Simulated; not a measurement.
Polarisability of neutral indium, [Kr] 4d10 5s2 5p1, at imaginary frequency. All-electron calculation, non-relativistic Kohn-Sham, LB94 model potential, spin-polarised, spherical densities, point nucleus; open shells are filled with parallel spins first (spin-orbit coupling, left out, can overturn this in heavy ions); relativity is left out, which matters for an element this heavy. Program: a radial shooting solver on a logarithmic mesh with Libxc functionals. Response by self-consistent Sternheimer equations with the Hartree and adiabatic LDA kernel.

w (hartree)  alpha1(iw) (bohr^3)
0.00266                    53.68
0.0143                     53.39
0.0360                     51.89
0.0697                     47.75
0.118                      40.37
0.186                      31.01
0.280                      21.83
0.413                      14.41
0.605                      9.201
0.892                      5.792
1.35                       3.565
2.12                       2.042
3.59                      0.9860
6.94                      0.3495
17.5                     0.07622

Static values: alpha1 = 53.69 bohr^3 (7.956 angstrom^3; uncoupled 84.05). C6 = 509.8, triple-dipole C9 = 18950 atomic units. One-pole (London) frequency 4 C6 / (3 alpha1^2) = 0.236 hartree, against 0.228 for minus the highest occupied eigenvalue. Recommended static value: 65 bohr^3 (Schwerdtfeger and Nagle, 2023 table).

Cost: the calculation behind this needed 1.6 s on one thread (processor not recorded).
